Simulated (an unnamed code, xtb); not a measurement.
One start relaxed at several levels (xtb for GFN2-xTB, else the unnamed code in def2-TZVP with def2 ECPs; the unnamed code runs restricted): [HfCl3]+ (intended: SMILES [Cl][Hf+]([Cl])[Cl]), positions of Hf1 and Cl4 exchanged.

```xyz
4

Hf    -1.1698    -1.6451     0.1298
Cl     0.1690     0.9299    -1.7914
Cl     1.4726     0.2488     1.3660
Cl    -0.4718     0.4663     0.2957
```
Charge +1, spin multiplicity 1.

Bonds are judged by distance (1.2 times the sum of covalent radii, 1.32 for bridging hydrogen, 1.5 where pieces are held stiffly; atoms across a flat four-ring of two O, N, S or halogen bridges, and doubly bridged s-block atoms, are not joined).

```tsv
level	first stationary point	lowering from it (kcal/mol)	final structure	point group	Cl–Hf bonds (Å)	lowest mode (cm⁻¹)	rough cost (core-s, shared machine)
GFN2-xTB	minimum	0.0	formed Cl–Cl (bonds: 1 Cl–Cl, 3 Cl–Hf)	Cs	2.595 to 3.064	64	-
PBE	minimum	0.0	same bonds	C3v	2.268	90	40
PBE0	minimum	0.0	same bonds	C3v	2.256	84	90
```

Spin–orbit coupling is left out, which matters for heavy atoms.
GFN2-xTB: Another start of this set ends 58.9 kcal/mol lower at this level (the intended structure, SMILES [Cl][Hf+]([Cl])[Cl]; C3v).
